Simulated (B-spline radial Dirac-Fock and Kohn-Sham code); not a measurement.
Z = 100 (fermium), transition energy 84.8 keV. These are calculated numbers from a radial atomic solver; the model is a Dirac-Hartree-Slater potential of the neutral atom with a Latter tail (no hole, which puts coefficients of high multipoles low close above an edge), finite nucleus with surface currents. The K shell is not open to conversion at this energy. Subshells that would emit electrons below 1 keV are left out.

Question: A pure transition shows α(L) = 42.0, L1/L2 = 0.0544 and L1/L3 = 0.0867. What is its multipolarity?
A. M1
B. E3
C. M2
D. E4
E. M4
F. E1
G. M3
H. E2

Answer: H. For comparison, α(L), L1/L2, L1/L3 are E1 0.180, 1.11, 1.34; E3 1090, 0.0432, 0.0815; E4 14800, 0.0362, 0.0697; M1 13.0, 7.08, 249; M2 233, 10.1, 3.20; M3 5020, 8.99, 0.395; M4 86400, 7.67, 0.135.
